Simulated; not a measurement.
The mean radii <r> (bohr) of the occupied orbitals of an atom or ion are listed with their occupations. All-electron calculation, scalar-relativistic Kohn-Sham, r2SCAN, spin-polarised, spherical densities, finite nucleus; meta-GGA in the generalised Kohn-Sham scheme; Fermi nuclear charge, rms radius of each element as measured or else 0.836 A^(1/3) + 0.57 fm. Program: a radial shooting solver on a logarithmic mesh with Libxc functionals.

| orbital | occ. | <r> |
|---|---|---|
| 1s up | 1 | 0.01069 |
| 1s down | 1 | 0.01069 |
| 2s up | 1 | 0.04482 |
| 2s down | 1 | 0.04482 |
| 2p up | 3 | 0.04411 |
| 2p down | 3 | 0.04411 |
| 3s up | 1 | 0.1164 |
| 3s down | 1 | 0.1164 |
| 3p up | 3 | 0.1246 |
| 3p down | 3 | 0.1246 |
| 3d up | 5 | 0.1146 |
| 3d down | 5 | 0.1146 |
| 4s up | 1 | 0.2488 |
| 4s down | 1 | 0.2488 |
| 4p up | 3 | 0.2754 |
| 4p down | 3 | 0.2754 |
| 4d up | 5 | 0.2845 |
| 4d down | 5 | 0.2845 |
| 4f up | 7 | 0.2720 |
| 4f down | 7 | 0.2720 |
| 5s up | 1 | 0.4983 |
| 5s down | 1 | 0.4984 |
| 5p up | 3 | 0.5704 |
| 5p down | 3 | 0.5706 |
| 5d up | 5 | 0.6494 |
| 5d down | 5 | 0.6493 |
| 6s up | 1 | 1.060 |
| 6s down | 1 | 1.050 |
| 6p up | 3 | 1.337 |
| 6p down | 3 | 1.308 |
| 5f up | 7 | 0.8321 |
| 5f down | 7 | 0.8239 |
| 7s up | 1 | 2.520 |
| 6d up | 4 | 1.953 |

Name the element and its charge. Open shells, if any, are filled with parallel spins first.

Answer. Z = 107, bohrium, charge +2: Bh2+ in [Rn] 5f14 6d4 7s1. The 1s radius gives Z: for a bare nucleus <r> = (2 gamma + 1)/(2Z) with gamma = sqrt(1 - (Z/c)^2), 0.01051 bohr for Z = 107, and screening makes it slightly larger (0.01069 here). The occupations add up to 105, and the charge is Z minus that.

Timing: the calculation behind this took 0.52 s on one thread (processor not recorded).
